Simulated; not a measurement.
Calculated with an electronic-structure code (gas phase, PBE0-D4/def2-TZVP geometries, no zero-point term in ΔE). CCSD(T)/CBS is the MP2 limit (def2-TZVPP, def2-QZVPP) plus CCSD(T) − MP2 in def2-TZVPP, frozen cores. This one scheme is used for every species. Functionals use def2-TZVPP. B3LYP here is the variant with VWN-RPA as its local correlation; programs differ in this. Each species was taken in one conformer, which may not be the lowest.

Consider the formal exchange of groups at a C–Al bond: `C#[C][AlH][CH2]C` + `FBS` → `CCB(F)S` + `C#[C][AlH2]`.

```tsv
level	ΔE (kJ/mol)	difference from CCSD(T)/CBS
PBE-D4	-12.6	1.0
PBE0-D4	-14.9	-1.3
ωB97M-V	-14.5	-0.9
B3LYP	-12.8	0.8
HF/def2-TZVPP	-20.1	-6.5
MP2/def2-TZVPP	-13.2	0.4
CCSD(T)/def2-TZVPP	-14.7	-1.1
HF/def2-QZVPP	-19.4	-5.8
HF/CBS(def2)	-19.3	-5.7
CCSD/CBS(def2)	-14.5	-0.9
CCSD(T)/CBS	-13.6	0
```

Largest T1 diagnostic among the species: 0.014.

In def2-TZVPP, CCSD(T) changes the Hartree–Fock value by +5.3 kJ/mol (the triples alone add +0.9 kJ/mol) and MP2 changes it by +6.9 kJ/mol.

CCSD(T)/CBS has its own doubt, a few kJ/mol and more with outer-core shells, so smaller differences from it don't rank the levels.

Wall times of runs on species here (5 to 12 atoms): PBE-D4/def2-TZVPP single point (4 runs), 0.7 to 2.8 s each on 2 to 4 threads; CCSD(T)/def2-QZVPP single point, 3.1 min on 2 threads. They ran on Arm Neoverse V1 or Arm Neoverse V2 (where recorded). Some hosts were shared, so the times are rough. The program was a development build.
